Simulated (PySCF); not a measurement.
A side-by-side comparison of computed properties.

First species: ethylene oxalate, C₄H₄O₄.
Numbering: `[O:1]=[C:2]1[O:3][CH2:4][CH2:5][O:6][C:7]1=[O:8]` (hydrogens: H9, H10 on C4; H11, H12 on C5)

Cartesian coordinates in Å at the GFN2-xTB level; atoms count from 1:
```xyz
12
C4H4O4 angstrom
O      2.1325   -1.5676    0.5556
C      1.2260   -0.8952    0.1650
O      0.0140   -1.4238   -0.0743
C     -1.0266   -0.5309   -0.4461
C     -0.9167    0.7351    0.3877
O      0.3053    1.3905    0.0787
C      1.3925    0.6203   -0.0965
O      2.4387    1.0873   -0.4337
H     -0.9481   -0.2903   -1.5138
H     -1.9603   -1.0628   -0.2583
H     -1.7081    1.4485    0.1531
H     -0.9478    0.4882    1.4565
```

Second species: C₆H₉NSi.
Geometry (GFN2-xTB, Å), atoms numbered from 1 in this order:
```
atom  x, y, z in Å
C1     1.887    1.477    0.936
C2     1.127    0.625    0.234
C3     1.309    0.587   -1.170
N4     1.499    0.548   -2.301
C5     0.187   -0.319    0.845
Si6   -0.166   -2.027    0.059
C7    -1.250   -0.506    0.299
C8    -1.740    0.373   -0.827
H9     2.599    2.127    0.458
H10    1.813    1.535    2.008
H11    0.229   -0.256    1.929
H12    0.406   -2.276   -1.246
H13   -0.316   -3.133    0.988
H14   -1.973   -0.541    1.109
H15   -1.791    1.414   -0.504
H16   -2.739    0.065   -1.132
H17   -1.089    0.319   -1.695
```

Levels: CAM-B3LYP/def2-SVPD for dipole moment, HOMO energy, LUMO energy, HOMO–LUMO gap, static isotropic polarisability and electronic spatial extent ⟨r²⟩ about the centre of nuclear charge; TDDFT CAM-B3LYP/def2-SVPD for lowest singlet excitation; TDA CAM-B3LYP/def2-SVPD for lowest triplet excitation (Tamm–Dancoff); GFN2-xTB for rotational constant A and rotational constant C. Geometries: GFN2-xTB. All species are isolated and taken at one optimised geometry, non-relativistic unless stated; the electronic structure was computed with PySCF and density fitting.

Dipoles, sizes and rotational constants follow the conformer. The torsions of the flexible species, by atom-mapped SMILES:
- `[CH2:1]=[C:2]([C:3]#[N:4])[C@@H:5]1[SiH2:6][C@@H:7]1[CH3:8]`: C1–C2–C5–Si6 -147°

Task: Which of the two has the higher rotational constant C, and by how much?

Result: The first: 1.505 GHz against 1.268 GHz, a difference of 0.237 GHz.

Task: Which has the higher S1 energy?

Result: The second: 5.15 eV against 4.44 eV, a difference of 0.71 eV.

Task: Which of the two has the higher static isotropic polarisability, and by how much?

Result: The second: 102.2 au against 57.8 au, a difference of 44.4 au.

Task: Which has the higher T1 energy?

Result: The first: 3.88 eV against 3.37 eV, a difference of 0.51 eV.

Task: Which has the higher LUMO energy?

Result: The second: -0.23 eV against -1.00 eV, a difference of 0.77 eV.

Task: Which of the two has the higher HOMO–LUMO gap, and by how much?

Result: The first: 8.91 eV against 7.84 eV, a difference of 1.07 eV.

Task: Which of the two has the higher ⟨r²⟩, and by how much?

Result: The second: 1137 bohr² against 780 bohr², a difference of 357 bohr².

Task: Which has the higher dipole moment?

Result: The first: 6.39 D against 3.74 D, a difference of 2.65 D.

On the first: The vertical singlet–triplet gap S1 − T1 is 0.56 eV (TDDFT singlet less Tamm–Dancoff triplet; S1: HOMO→LUMO, weight 0.95; T1: HOMO→LUMO, weight 0.94). The 8 singlets span 4.44 to 8.70 eV, and their oscillator strengths add up to 0.19.

On the second: A dipole of 3.74 D is allowed in C1, and pure rotational transitions are dipole-allowed. The polarisability is 15.14 Å³ as a volume (1 au = 0.148185 Å³), or 1.55 au for each of the 66 electrons.

Of two timed runs behind this (TDDFT CAM-B3LYP/def2-SVPD; inputs of 12 to 17 atoms), the shorter took 1.7 min of wall time and the longer 1.9 min, on one thread (processor not recorded).
